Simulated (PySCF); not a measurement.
C6H12Se: core ionisation energies

C6H12Se.
Cartesian coordinates in Å at the PBE0-D3(BJ)/def2-SVP level; atoms count from 1:
```
atom  x, y, z in Å
C1     2.472    1.240    0.141
C2     1.400    0.304    0.674
C3     0.544   -0.313   -0.424
C4    -0.524   -1.234    0.105
C5    -1.748   -1.553   -0.698
C6    -1.875   -0.741    0.560
Se7   -2.441    1.091    0.387
H8     3.160    0.714   -0.540
H9     2.026    2.074   -0.424
H10    3.075    1.673    0.953
H11    0.744    0.849    1.374
H12    1.868   -0.502    1.267
H13    0.070    0.489   -1.015
H14    1.187   -0.876   -1.124
H15   -0.136   -2.053    0.722
H16   -1.863   -1.027   -1.651
H17   -2.150   -2.569   -0.696
H18   -2.318   -1.244    1.423
H19   -1.692    1.592    1.551
```

Method used: PySCF 2.14.0, delta-SCF UKS SCAN, pcX-2 on the ionised atom, pcseg-1 elsewhere, spin-free X2C. Each binding energy is the total energy of the core-ionised species, with the hole localised on one atom, minus that of the ground state; both are solved self-consistently, so orbital relaxation is included.

Q: Give the core binding energies atom by atom.

A: 
| atom(s) | environment | level | binding energy (eV) | above the level's lowest (eV) | count |
| --- | --- | --- | --- | --- | --- |
| C6 | sp3 carbon bound to selenium | C 1s | 290.87 | +0.52 | 1 |
| C5 | three-membered-ring carbon | C 1s | 290.60 | +0.25 | 1 |
| C4 | three-membered-ring carbon | C 1s | 290.55 | +0.20 | 1 |
| C1 | methyl carbon | C 1s | 290.48 | +0.13 | 1 |
| C2 | chain CH2 carbon | C 1s | 290.40 | +0.05 | 1 |
| C3 | chain CH2 carbon | C 1s | 290.35 | 0.00 | 1 |

Lowest listed C 1s: C3, bonded to 2 C and 2 H. Highest, 0.52 eV above it: C6, bonded to 2 C, Se and H. Summing the Pauling electronegativity differences to the bonded atoms, each weighted by its formal bond order, gives -0.70 for the lowest site and -0.35 for the highest; no listed site has a larger sum than the highest. The smallest sum, -1.05, belongs to C1, 0.13 eV above the lowest. The values 290.55 and 290.60 eV lie too close for their order to be trusted.

Q: What is the C 1s shift of C4 against C6?

A: 290.55 − 290.87 = -0.32 eV, or -31 kJ/mol.

Q: Which photon energy gives electrons from C 1s of C6 a kinetic energy of 20 eV, and what is their de Broglie wavelength?

A: hν = 290.87 + 20 = 310.87 eV, recoil neglected; λ = 12.264 Å/√(E/eV) = 2.74 Å.

No level of selenium is listed. Geometry: PBE0-D3(BJ)/def2-SVP, one conformer, isolated molecule.

Run time: the PySCF run behind this (19 atoms in its input) took 80 s of wall time on one thread (processor not recorded).
